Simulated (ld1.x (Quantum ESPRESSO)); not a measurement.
# Am: excitation energies, all-electron against ultrasoft

americium, ultrasoft, made with ld1.x (Quantum ESPRESSO) 7.5 (LDA (PZ), fully relativistic). Core [Xe] 4f14 5d10, reference 5f7 6s2 6p6 6d0 7s1.5 7p0.5. Waves: 6s (bound): rcut 2.10, rcutus 2.70 bohr; 7s (bound): rcut 2.10, rcutus 2.70 bohr; 6p (bound): rcut 2.25, rcutus 2.65 bohr; 7p (bound): rcut 2.25, rcutus 2.65 bohr; 6d (bound, empty): rcut 2.75, rcutus 3.50 bohr; 6d channel at 0.8 Ry: rcut 2.75, rcutus 3.50 bohr; 5f (bound): rcut 0.90, rcutus 1.10 bohr; 5f channel at 0.2 Ry: rcut 0.90, rcutus 1.10 bohr. Local part: all-electron potential smoothed inside 1.55 bohr (lloc = -2). Core correction: a·sin(br)/r model core inside 0.60 bohr. Augmentation charge: built from norm-conserving waves at rcut, not smoothed further.

Open shells are filled in proportion to 2j + 1 (rel_dist='average').

Energies are relative to the spin-unpolarised reference configuration 5f7 6s2 6p6 6d0 7s1.5 7p0.5; without spin polarisation the order of configurations can differ from experiment. Not all tests gave a result: test run stopped at test 5 of 7 (negative rho).

Its overlap operator is not positive definite in a basis up to 400 Ry (lowest eigenvalue s -0.01, p1/2 -0.06, d3/2 -0.64), so the file is unfit for use: the generalised eigenproblem breaks down once the basis is large enough, and its test numbers describe a broken file.

| valence configuration | charge | ΔE all-electron (eV) | error AE − PS (meV) |
| --- | --- | --- | --- |
| 5f7 6s2 6p6 6d0 7s2 7p0 | 0 | -1.533 | -437 |
| 5f7 6s2 6p6 6d0 7s1 7p0 | +1 | 5.132 | +567 |
| 5f7 6s2 6p6 6d0 7s0 7p0 | +2 | 17.285 | +2536 |
| 5f7 6s2 6p5 6d0 7s2 7p0 | +1 | 27.251 | +1249 |

These tests converged, but a pseudo level misses the all-electron one widely, so the file describes the atom poorly there or has found another state: 5f7 6s2 6p6 6d0 7s2 7p0: 5f by 1.5 eV; 5f7 6s2 6p6 6d0 7s1 7p0: 5f by 2.9 eV; 5f7 6s2 6p6 6d0 7s0 7p0: 5f by 4.3 eV; 5f7 6s2 6p5 6d0 7s2 7p0: 5f by 3.0 eV.

An occupied level of the Bessel-basis test differs from the generator's by 0.45 Ry, so cutoffs and ghosts were not judged.  The potential misses its own reference levels by up to 1.9 eV, so it is not fit for use.

Time and hardware: the run behind this took 8.3 s (wall time) on one thread (processor not recorded).
